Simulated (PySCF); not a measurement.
HLiO, charge +1, doublet, at a GFN2-xTB geometry (such geometries of metal compounds can be far from the true shape) (a state made from the parent by changing its charge; the spin is typed, not shown lowest).

Input for PySCF:
```python
from pyscf import gto, scf, dft

mol = gto.Mole()
mol.atom = '''
    Li   -0.00000000   -0.00000000   -1.42494255
    O     0.00000000    0.00000000    0.36662930
    H     0.00000000    0.00000000    1.34179325
'''
mol.basis = 'aug-cc-pvdz'
mol.charge = 1
mol.spin = 1
mol.verbose = 4
mol.build()

mf = dft.UKS(mol)
mf.xc = 'wb97m_v'
mf.grids.atom_grid = (99, 590)
mf.grids.prune = None
mf.kernel()
```

**Question.** Give the <S^2> at the level WB97M-V/aug-cc-pVDZ in PySCF.

**Answer.** 0.753

**Question.** What total energy does WB97M-V/aug-cc-pVDZ give?

**Answer.** -83.0334 Eh

These values belong to the state on which the SCF converged, which isn't shown to be the lowest.
